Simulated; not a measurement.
## Nudged elastic band run: CH₄AlClF₂

Input:

```yaml
crystal:
  periodic: [false, false, false]
  atoms:
    - { symbol: Al, position_ang: [0.027784, -0.082718, 0.296373] }
    - { symbol: C, position_ang: [0.047796, 0.219344, 2.221371] }
    - { symbol: H, position_ang: [-0.888051, -0.084701, 2.722843] }
    - { symbol: H, position_ang: [0.89404, -0.272395, 2.731015] }
    - { symbol: H, position_ang: [0.159303, 1.3004, 2.416593] }
    - { symbol: Cl, position_ang: [1.817762, -0.010288, -0.826623] }
    - { symbol: F, position_ang: [-1.382106, 0.210923, -0.55247] }
    - { symbol: F, position_ang: [-0.23141, -2.114, 0.455075] }
    - { symbol: H, position_ang: [-0.407818, -2.326264, 1.351022] }
basis:
  gaussian: { orbitals: def2-SVP }
hamiltonian:
  xc: b3lyp
  dispersion: d4
neb:
  order_check: false
  images: 5
  f_tol: 0.05
  max_iterations: 60
  final_atoms:
    - { symbol: Al, position_ang: [-0.03116604, -0.55876931, -0.16400915] }
    - { symbol: C, position_ang: [-0.03847982, -0.20407495, 2.40247484] }
    - { symbol: H, position_ang: [-0.99264089, 0.30223709, 2.59136037] }
    - { symbol: H, position_ang: [0.52562021, -0.34982756, 3.33432856] }
    - { symbol: H, position_ang: [0.60160525, 0.43278522, 1.7641534] }
    - { symbol: Cl, position_ang: [1.70340782, 0.4281914, -0.78390177] }
    - { symbol: F, position_ang: [-1.48933427, 0.22132057, -0.25407406] }
    - { symbol: F, position_ang: [-0.02216278, -2.2171801, -0.07062387] }
    - { symbol: H, position_ang: [-0.21954948, -1.21438135, 1.99549068] }
  initial_path:
    images:
      - { positions_ang: [[0.027784, -0.082718, 0.296373], [0.047796, 0.219344, 2.221371], [-0.888051, -0.084701, 2.722843], [0.89404, -0.272395, 2.731015], [0.159303, 1.3004, 2.416593], [1.817762, -0.010288, -0.826623], [-1.382106, 0.210923, -0.55247], [-0.23141, -2.114, 0.455075], [-0.407818, -2.326264, 1.351022]] }
      - { positions_ang: [[0.01754888, -0.06135025, 0.19582561], [0.03189914, 0.15196498, 2.2523981], [-0.92463759, -0.15315625, 2.71224329], [0.85300139, -0.40997621, 2.7189556], [0.18241965, 1.2149294, 2.50067626], [1.85411065, -0.01633353, -0.92533849], [-1.41057456, 0.12819051, -0.65103716], [-0.23753531, -2.03628888, 0.52051188], [-0.32893224, -1.97767877, 1.4909639]] }
      - { positions_ang: [[0.00731375, -0.03998251, 0.09527823], [0.01600227, 0.08458596, 2.2834252], [-0.96122419, -0.22161151, 2.70164358], [0.81196277, -0.54755741, 2.70689621], [0.2055363, 1.1294588, 2.58475952], [1.8904593, -0.02237905, -1.02405398], [-1.43904312, 0.04545803, -0.74960431], [-0.24366062, -1.95857776, 0.58594876], [-0.25004648, -1.62909355, 1.6309058]] }
      - { positions_ang: [[-0.00292137, -0.01861476, -0.00526916], [0.00010541, 0.01720694, 2.3144523], [-0.99781078, -0.29006676, 2.69104387], [0.77092416, -0.68513862, 2.69483681], [0.22865295, 1.0439882, 2.66884277], [1.92680795, -0.02842458, -1.12276947], [-1.46751168, -0.03727446, -0.84817147], [-0.24978593, -1.88086664, 0.65138565], [-0.17116071, -1.28050832, 1.77084771]] }
      - { positions_ang: [[-0.01233626, -0.19866628, -0.05818249], [-0.01275633, -0.05655369, 2.34379315], [-0.99608748, -0.09263214, 2.65781604], [0.68915618, -0.57336827, 2.90800073], [0.35297039, 0.84025387, 2.36727965], [1.85234124, 0.12378075, -1.00981357], [-1.47478587, 0.04892388, -0.650139], [-0.17391155, -1.99297113, 0.41071581], [-0.1872903, -1.258466, 1.8457287]] }
      - { positions_ang: [[-0.02175115, -0.3787178, -0.11109582], [-0.02561808, -0.13031432, 2.373134], [-0.99436418, 0.10480247, 2.6245882], [0.6073882, -0.46159791, 3.12116464], [0.47728782, 0.63651955, 2.06571653], [1.77787453, 0.27598607, -0.89685767], [-1.48206007, 0.13512223, -0.45210653], [-0.09803717, -2.10507561, 0.17004597], [-0.20341989, -1.23642368, 1.92060969]] }
      - { positions_ang: [[-0.03116604, -0.55876931, -0.16400915], [-0.03847982, -0.20407495, 2.40247484], [-0.99264089, 0.30223709, 2.59136037], [0.52562021, -0.34982756, 3.33432856], [0.60160525, 0.43278522, 1.7641534], [1.70340782, 0.4281914, -0.78390177], [-1.48933427, 0.22132057, -0.25407406], [-0.02216278, -2.2171801, -0.07062387], [-0.21954948, -1.21438135, 1.99549068]] }
```

Command:

```bash
$ dft run input.yaml --threads 2 --pin off --max-ram 3072MiB --backend cpu --events-out ev --progress --plain --runs-dir out
```

Output, in part (warnings, iteration lines, the closing report on the highest movable image, with atoms numbered from 0):

```
NEB end point (image 0): max|allowed force component| = 1.767e-2 eV/Å (the criterion of neb.relax_end_points is 1.000e-2)
NEB end point (image 6): max|allowed force component| = 1.593e-2 eV/Å (the criterion of neb.relax_end_points is 1.000e-2)
NEB iter   1: max|band force component| = 7.111e0 eV/Å  barrier→ = 1.6649 eV  barrier← = 3.1334 eV  Δτ_max = 0.2000 Å  (179 SCF iters)
NEB iter   2: max|band force component| = 2.849e0 eV/Å  barrier→ = 0.6963 eV  barrier← = 2.1648 eV  Δτ_max = 0.2000 Å  (140 SCF iters)
NEB iter   3: max|band force component| = 2.684e0 eV/Å  barrier→ = 0.3493 eV  barrier← = 1.8177 eV  Δτ_max = 0.1002 Å  (143 SCF iters)
NEB iter   4: max|band force component| = 1.935e0 eV/Å  barrier→ = 0.2121 eV  barrier← = 1.6806 eV  Δτ_max = 0.0993 Å  (142 SCF iters)
NEB iter   5: max|band force component| = 7.713e-1 eV/Å  barrier→ = 0.1835 eV  barrier← = 1.6520 eV  Δτ_max = 0.1756 Å  (140 SCF iters)
NEB iter   6: max|band force component| = 6.228e-1 eV/Å  barrier→ = 0.1368 eV  barrier← = 1.6053 eV  Δτ_max = 0.0796 Å  (143 SCF iters)
NEB iter   7: max|band force component| = 6.211e-1 eV/Å  barrier→ = 0.2295 eV  barrier← = 1.6980 eV  Δτ_max = 0.2000 Å  (143 SCF iters)
NEB iter   8: max|band force component| = 1.044e1 eV/Å  barrier→ = 1.4103 eV  barrier← = 2.8788 eV  Δτ_max = 0.0995 Å  (149 SCF iters)
NEB iter   9: max|band force component| = 2.107e0 eV/Å  barrier→ = 0.3225 eV  barrier← = 1.7910 eV  Δτ_max = 0.1459 Å  (141 SCF iters)
NEB iter  10: max|band force component| = 8.285e-1 eV/Å  barrier→ = 0.2026 eV  barrier← = 1.6710 eV  Δτ_max = 0.1976 Å  (139 SCF iters)
NEB iter  11: max|band force component| = 2.777e-1 eV/Å  barrier→ = 0.1405 eV  barrier← = 1.6090 eV  CI = image 3  Δτ_max = 0.1993 Å  (137 SCF iters)
NEB iter  12: max|band force component| = 5.524e-1 eV/Å  barrier→ = 0.1832 eV  barrier← = 1.6517 eV  CI = image 3  Δτ_max = 0.1002 Å  (136 SCF iters)
NEB iter  13: max|band force component| = 3.631e-1 eV/Å  barrier→ = 0.1900 eV  barrier← = 1.6585 eV  CI = image 3  Δτ_max = 0.0999 Å  (138 SCF iters)
NEB iter  14: max|band force component| = 1.719e-1 eV/Å  barrier→ = 0.2086 eV  barrier← = 1.6771 eV  CI = image 3  Δτ_max = 0.1003 Å  (136 SCF iters)
NEB iter  15: max|band force component| = 1.448e-1 eV/Å  barrier→ = 0.2023 eV  barrier← = 1.6708 eV  CI = image 3  Δτ_max = 0.1001 Å  (137 SCF iters)
NEB iter  16: max|band force component| = 8.669e-2 eV/Å  barrier→ = 0.2009 eV  barrier← = 1.6694 eV  CI = image 3  Δτ_max = 0.0999 Å  (138 SCF iters)
NEB iter  17: max|band force component| = 8.321e-2 eV/Å  barrier→ = 0.2003 eV  barrier← = 1.6688 eV  CI = image 3  Δτ_max = 0.0841 Å  (139 SCF iters)
NEB iter  18: max|band force component| = 8.016e-2 eV/Å  barrier→ = 0.1999 eV  barrier← = 1.6684 eV  CI = image 3  Δτ_max = 0.0824 Å  (140 SCF iters)
NEB iter  19: max|band force component| = 1.541e-1 eV/Å  barrier→ = 0.1997 eV  barrier← = 1.6682 eV  CI = image 3  Δτ_max = 0.0414 Å  (132 SCF iters)
NEB iter  20: max|band force component| = 2.459e-1 eV/Å  barrier→ = 0.1996 eV  barrier← = 1.6681 eV  CI = image 3  Δτ_max = 0.0206 Å  (129 SCF iters)
NEB iter  21: max|band force component| = 5.717e-2 eV/Å  barrier→ = 0.1996 eV  barrier← = 1.6681 eV  CI = image 3  Δτ_max = 0.0335 Å  (127 SCF iters)
NEB iter  22: max|band force component| = 2.718e-2 eV/Å  barrier→ = 0.1996 eV  barrier← = 1.6680 eV  CI = image 3  Δτ_max = 0.0000 Å  (256 SCF iters)
Total energy: -25650.21363828 eV, -942.6279648674 hartree
Atom 0 at    -0.077531    -0.255208     0.151079 Å, force    -0.003927     0.002383     0.001649 eV/Å
Atom 1 at    -0.017813    -0.047947     2.184999 Å, force     0.004280    -0.000269     0.001871 eV/Å
Atom 2 at    -0.948617     0.512516     2.376934 Å, force     0.000365    -0.001109    -0.002278 eV/Å
Atom 3 at     0.010202    -0.804309     2.997178 Å, force     0.001439     0.000993    -0.000176 eV/Å
Atom 4 at     0.850121     0.603328     2.375167 Å, force    -0.000015     0.001248     0.001789 eV/Å
Atom 5 at     1.573732     0.464951    -0.924111 Å, force     0.000134    -0.001695     0.000387 eV/Å
Atom 6 at    -1.591893    -0.079013    -0.514340 Å, force    -0.000379    -0.000167    -0.001248 eV/Å
Atom 7 at     0.135609    -2.070869     0.629551 Å, force     0.005660    -0.000121     0.000115 eV/Å
Atom 8 at     0.103491    -1.483146     1.538743 Å, force    -0.007555    -0.001263    -0.002108 eV/Å
Dipole moment:     0.080542    -0.107807     0.704872 e Å
```

The run converged. The profile has 2 maxima (images 1, 3) with wells between them (image 2): this band takes more than one step, which may be the mechanism or a detour left from its start path. Neighbouring images differ by up to 1.4 eV, so the band resolves the path poorly. A vibrational analysis at the climbing image gives one clearly imaginary mode, 735i cm⁻¹: a first-order saddle point. The orbitals stay closed-shell, which can raise the energy where a bond breaks towards radicals; this wasn't checked here.

Final band (atoms are numbered from 1 in the order of the input):

| image | path coordinate (Å) | energy (eV) | Al1–C2 (Å) | F8–H9 (Å) | C2–H9 (Å) |
| --- | --- | --- | --- | --- | --- |
| 0 | 0.00 | 0.000 | 1.95 | 0.94 | 2.73 |
| 1 | 1.39 | 0.027 | 1.95 | 0.94 | 2.74 |
| 2 | 2.77 | 0.007 | 1.95 | 0.94 | 2.64 |
| 3 | 4.16 | 0.200 | 2.05 | 1.08 | 1.58 |
| 4 | 4.97 | -1.219 | 2.43 | 1.82 | 1.12 |
| 5 | 5.79 | -1.450 | 2.64 | 2.39 | 1.11 |
| 6 | 6.61 | -1.468 | 2.59 | 2.31 | 1.10 |

Run time: 4.9 min on 2 threads of Intel(R) Xeon(R) Platinum 8259CL CPU @ 2.50GHz (Skylake/Cascade Lake), on a shared host, peak memory 0.24 GiB.
